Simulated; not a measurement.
```yaml
crystal:
  periodic: [false, false, false]
  atoms:
    - {symbol: C, position_ang: [-1.087866, 1.760269, -0.290678]}
    - {symbol: N, position_ang: [-1.199002, 0.782986, 0.490829]}
    - {symbol: Si, position_ang: [-0.343260, -0.737330, 0.399698]}
    - {symbol: O, position_ang: [0.189026, -1.098927, 1.919287]}
    - {symbol: Ga, position_ang: [1.667981, -0.804047, -0.961688]}
    - {symbol: H, position_ang: [-1.689128, 2.664433, -0.137329]}
    - {symbol: H, position_ang: [-0.405199, 1.790121, -1.154998]}
    - {symbol: H, position_ang: [-1.391686, -1.700705, -0.052467]}
    - {symbol: H, position_ang: [-0.450077, -0.998185, 2.628824]}
    - {symbol: H, position_ang: [2.183291, 0.458287, -1.756082]}
    - {symbol: H, position_ang: [2.525930, -2.116900, -1.085386]}
basis:
  gaussian: {orbitals: pcseg-2}
magnetization: {spin_polarized: true, initial_magnetization: 1}
hamiltonian: {xc: {name: r2SCANh}}
output: {forces: true}
```

```sh
$ dft run in.yaml --threads 2 --pin off --events-out ev --progress --plain --max-ram 32768MiB --backend cpu
```

It prints (some lines left out):

```
Error: a molecule whose nuclei and cores have a total charge of 72 cannot have a net charge of 0 together with 1 unpaired electrons
```

Q: Something in this input is off. What?

A: The number of unpaired electrons doesn't fit the electron count. The input was rejected before any iteration.
